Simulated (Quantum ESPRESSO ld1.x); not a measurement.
Results of a calculation; reference values are marked as such.
Coulomb parameter of the 5f shell of the plutonium ion Pu2+ in the model configuration [Rn] 5f5 7p1, as a second difference U = [E(n + 0.5) + E(n - 0.5) - 2 E(n)] / (0.5)^2 with all orbitals relaxed. "Bare": the charge of the atom changes with n. "Screened": the 7p shell takes up the change at fixed total charge, which measures U(5f,5f) + U(7p,7p) - 2 U(5f,7p). Code: ld1.x of Quantum ESPRESSO 7.5. Model: Dirac Kohn-Sham, BLYP, spin-unpolarised, spherical densities, point nucleus; open shells are shared between the two j in proportion to 2j + 1.

case,configuration,E - E(n) (eV)
start,[Rn] 5f5 7p1,0.000
bare +0.5,[Rn] 5f5.5 7p1,-8.946
bare -0.5,[Rn] 5f4.5 7p1,12.176
screened +0.5,[Rn] 5f5.5 7p0.5,-4.036
screened -0.5,[Rn] 5f4.5 7p1.5,5.258

U(bare) = 12.922 eV, U(screened by 7p) = 4.885 eV.

Time and hardware: 5 timed runs behind this took 0.86 to 0.97 s of wall time each (median 0.89 s), on one thread (processor not recorded).
